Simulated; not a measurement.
Reactions of CH₅ClGeO (`[CH3][GeH]([OH])[Cl]`).

Program: an electronic-structure code. Geometries: PBE0-D4/def2-TZVP. ΔE: electronic, gas phase. CCSD(T)/CBS is the MP2 limit (def2-TZVPP, def2-QZVPP) plus CCSD(T) − MP2 in def2-TZVPP, frozen cores. This one scheme is used for every species. Open shells (•) are unrestricted, without spin–orbit coupling. def2 core potentials past Kr. For Ge, Se, Te outer-core shells are correlated without core-valence functions, which leaves a few kJ/mol of doubt a bond. Scalar relativity is left out up to krypton. One conformer a species, not always the lowest.

(1) Order these by ΔE at CCSD(T)/CBS, lowest first. (An estimate is asked.)
A. `[CH3][GeH]([OH])[Cl]` + `[SeH][SiH]1[CH2][AlH]1` → `[CH3][GeH]([Cl])[SeH]` + `O[SiH]1[CH2][AlH]1`
B. `[CH3][GeH]([OH])[Cl]` + `CO[SiH](O)[SiH3]` → `C[O][GeH]([OH])[Cl]` + `C[SiH](O)[SiH3]`
C. `[CH3][GeH]([OH])[Cl]` + `[TeH]C1=CCO1` → `[CH3][GeH]([OH])[TeH]` + `ClC1=CCO1`
D. `[CH3][GeH]([OH])[Cl]` → HCl + `[CH3][Ge][OH]`
E. `[CH3][GeH]([OH])[Cl]` → `[CH3][GeH][Cl]`• + `[OH]`•
F. `[CH3][GeH]([OH])[Cl]` + CH₃NH₂ → `C[NH][GeH]([OH])[Cl]` + CH₄
G. `[CH3][GeH]([OH])[Cl]` + `CCl` → `[OH][GeH]([Cl])[CH2]Cl` + CH₄
H. `[CH3][GeH]([OH])[Cl]` + H₂ → `[CH3][GeH2][Cl]` + H₂O

Largest T1 diagnostic: 0.014, for `[CH3][Ge][OH]`.

Answers

(1) A (-36.1 kJ/mol), F (-28.1 kJ/mol), G (+8.5 kJ/mol), H (+18.4 kJ/mol), C (+36.8 kJ/mol), B (+63.7 kJ/mol), D (+186.2 kJ/mol), E (+466.9 kJ/mol).

Wall-clock times of runs on species here (2 to 13 atoms): CCSD(T)/def2-QZVPP single point (7 runs), 0.15 to 28 s each on 2 threads, plus one NVIDIA H100 GPU for one of the runs; PBE0-D4/def2-TZVP vibrational analysis (18 runs), 0.15 s to 7.9 min each on 2 to 4 threads. They ran on various AMD EPYC, Arm Neoverse and Intel Xeon processors (where recorded). Some hosts and some GPUs were shared, so the times are rough. The program was a development build.
